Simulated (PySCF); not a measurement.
**Ionisation energy along the 9-electron series**

Calculated with PySCF 2.14 and a two-component X2C-1e Hamiltonian (Gaussian nucleus, no Breit or QED terms), each ion in its own even-tempered basis scaled to its charge; GMP2 freezes nothing and drops the highest virtual spinors. Values in eV. NIST values: (m) measured, (s) semi-empirical, (t) theoretical.

| ion | configuration | GHF (spin-free) | GMP2 (spin-free) | GHF (screened spin-orbit) | GMP2 (screened spin-orbit) | NIST |
| --- | --- | --- | --- | --- | --- | --- |
| Es(90+) | [He] 2s2 2p5 | 31609.5 | 31611.5 | 30185.3 | 30187.1 | 30100 ± 300 (t) |
| Md(92+) | [He] 2s2 2p5 | 33088.9 | 33090.9 | 31532.8 | 31534.6 | 31500 ± 400 (t) |

Problem. Fill in the row of Fm(91+).

Solution. configuration: [He] 2s2 2p5; GHF (spin-free): 32344.0; GMP2 (spin-free): 32346.0; GHF (screened spin-orbit): 30855.1; GMP2 (screened spin-orbit): 30856.9; NIST: 30800 ± 300 (t).
